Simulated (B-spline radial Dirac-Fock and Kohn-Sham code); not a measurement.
Level of theory: Dirac-Fock ΔSCF + Breit + QED; a radial finite-basis atomic code. Free atoms and ions in their tabulated ground configurations, energies from the vacuum level.

Task: Order these levels by binding energy, lowest first.
A. Rg 3d3/2
B. At²⁺ 3s
C. Tc 2p1/2
D. Pt³⁺ 3p1/2
E. Ta²⁺ 3s
F. Tl⁷⁺ 3s

Result: E (2738.3 eV), C (2807.1 eV), D (3078.1 eV), F (3829.2 eV), B (4347.9 eV), A (6452.7 eV).

Values without a named source are computed, but for edge energies of neutral atoms, which are taken from tables.
